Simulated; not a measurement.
Species: Co XXIII. Configuration: [He] 2s2 2p0.5 3p0.5 (fractional occupations, a model configuration).

Calculated with a radial shooting solver on a logarithmic mesh with Libxc functionals: scalar-relativistic Kohn-Sham, PBE, spin-unpolarised, spherical densities, finite nucleus; Fermi nuclear charge, rms radius 3.7875 fm.

Energy parts (Ry):
total: -1859.51066
kinetic: 1892.64107
electron-nucleus: -3863.08388
Hartree: 158.67327
exchange-correlation: -47.74112

Orbitals (lengths in bohr, moments of r in powers of bohr; r(90%) holds 90 % of the orbital's charge):
| orbital | occ. | eigenvalue (Ry) | <r> | r(90%) |
|---|---|---|---|---|
| 1s | 2 | -660.1990 | 0.05587 | 0.0997 |
| 2s | 2 | -146.7065 | 0.2342 | 0.358 |
| 2p | 0.5 | -140.9568 | 0.2008 | 0.323 |
| 3s | 0 | -61.30004 | 0.5490 | 0.793 |
| 3p | 0.5 | -59.47195 | 0.5216 | 0.769 |
| 3d | 0 | -57.69518 | 0.4473 | 0.677 |

The highest occupied level is 3p at -809.16 eV. The configuration is held as typed, so some empty levels lie below it. The electron density at the nucleus is 1.758e+04 e/bohr^3 (large components only).

Time and hardware: the run behind this took 0.07 s of wall time on one thread (processor not recorded).
